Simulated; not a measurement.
Consider the redistribution: `F[B](F)[SnH3]` + `C#CBF` → `FBB(F)F` + `C#[C][SnH3]`.

Gas-phase electronic energies from the program, PBE0-D4/def2-TZVP geometries. CBS: MP2 limit from def2 TZ/QZ plus the TZ coupled-cluster correction, frozen cores. def2 core potentials past Kr. For Sn outer-core shells are correlated without core-valence functions, which leaves a few kJ/mol of doubt a bond. One conformer a species, not always the lowest.

```csv
species,MP2/def2-TZVPP energy (Eh)
`F[B](F)[SnH3]`,-439.77912
`C#CBF`,-201.74354
`FBB(F)F`,-349.50918
`C#[C][SnH3]`,-291.99412
```

(1) Work out ΔE.

Largest T1 diagnostic among the species: 0.015.

## Answers

(1) ΔE = (-349.50918) + (-291.99412) − (-439.77912) − (-201.74354) = 0.01936 Eh = +0.53 eV. CCSD(T)/CBS gives +0.55 eV.

Leaving LDA and LC-ωPBE aside and taking each functional with its dispersion term where it has one, the values, not all of them listed here, spread over 0.14 eV, from ωB97X-V to PBE-D4. LDA lies +0.08 eV from PBE without D4. From BLYP to BHLYP (50 % exact exchange), in def2-TZVPP and without D4, ΔE moves by −0.08 eV.

Wall-clock times of runs on species here (6 to 7 atoms): PBE-D4/def2-TZVPP single point (4 runs), 1.2 to 2.7 s each; PBE0-D4/def2-TZVP vibrational analysis (4 runs), 37 to 99 s each. They ran on 2 threads of Arm Neoverse V1 (where recorded). Some hosts were shared, so the times are rough. The program was a development build.
